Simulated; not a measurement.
Results of a calculation; reference values are marked as such.
Species: Np I. Configuration: [Rn] 5f4 6d1 7s2. Level of theory: Dirac Kohn-Sham, PBE, spin-unpolarised, spherical densities, point nucleus; open shells fill j = l - 1/2 first (a radial shooting solver on a logarithmic mesh with Libxc functionals).

Radial electron density D(r) = 4 pi r^2 rho(r):

r (bohr),D(r) (e/bohr)
0.002663,76.22
0.003125,88.40
0.003668,101.0
0.004304,113.5
0.005051,125.1
0.005927,134.8
0.007011,142.0
0.008228,145.1
0.009656,144.3
0.01133,140.1
0.0133,134.1
0.0156,128.7
0.01831,127.0
0.02149,131.6
0.02522,143.0
0.02959,158.9
0.03473,173.6
0.04075,180.5
0.04782,175.8
0.05612,162.1
0.06586,148.8
0.07729,146.7
0.0907,158.4
0.1064,172.9
0.1249,173.2
0.1466,152.0
0.172,123.0
0.2019,108.7
0.2369,116.0
0.278,126.9
0.3262,119.2
0.3828,91.57
0.4492,62.23
0.5272,46.05
0.6186,41.13
0.726,37.32
0.852,29.99
0.9998,21.79
1.183,15.64
1.388,12.02
1.629,9.111
1.911,6.314
2.243,3.970
2.632,2.416
3.089,1.561
3.625,1.086
4.254,0.7448
4.992,0.4539
5.858,0.2319
6.874,0.09708
8.067,0.03249
9.467,0.008371
11.11,0.001607
13.04,0.0002255

D(r) has 4 maxima, at r = 0.00863, 0.0414, 0.116, 0.287 bohr, and minima at 0.0177, 0.0731, 0.205 bohr, inside which lie 2.07, 10.89, 30.17 electrons.

Time and hardware: the calculation behind this needed 0.31 s of wall time on one thread (processor not recorded).
